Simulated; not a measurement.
The numbers below are computed, except where a source is named.
All-electron atom: Pu LXII in [Ar] 3d10 4s2 4p3. Code: a radial shooting solver on a logarithmic mesh with Libxc functionals. Model: Dirac Kohn-Sham, exchange-only PBE, spin-unpolarised, spherical densities, finite nucleus; open shells fill j = l - 1/2 first; Fermi nuclear charge, rms radius 5.8948 fm.

Radial electron density D(r) = 4 pi r^2 rho(r):

```
   r/bohr * D(r) (the largest magnitude, 177, reaches the edge; | marks zero)
0.0007593 |     *
0.0009653 |       *
 0.001227 |         *
 0.001547 |             *
 0.001967 |                 *
 0.002501 |                      *
 0.003154 |                            *
 0.004009 |                                  *
 0.005097 |                                       *
 0.006428 |                                           *
 0.008171 |                                             *
  0.01039 |                                            *
   0.0131 |                                         *
  0.01665 |                                       *
  0.02117 |                                        *
   0.0267 |                                              *
  0.03394 |                                                    *
  0.04315 |                                                      *
  0.05441 |                                                *
  0.06917 |                                         *
  0.08724 |                                           *
   0.1109 |                                                *
    0.141 |                                          *
   0.1778 |                          *
    0.226 |              *
   0.2873 |         *
   0.3624 |    *
   0.4606 |*
   0.5856 *
   0.7385 *
```

D(r) has 3 maxima, at r = 0.00844, 0.0402, 0.114 bohr, and minima at 0.0178, 0.0743 bohr, inside which lie 2.11, 10.89 electrons.

Time and hardware: the run behind this took 0.11 s on one thread (processor not recorded).
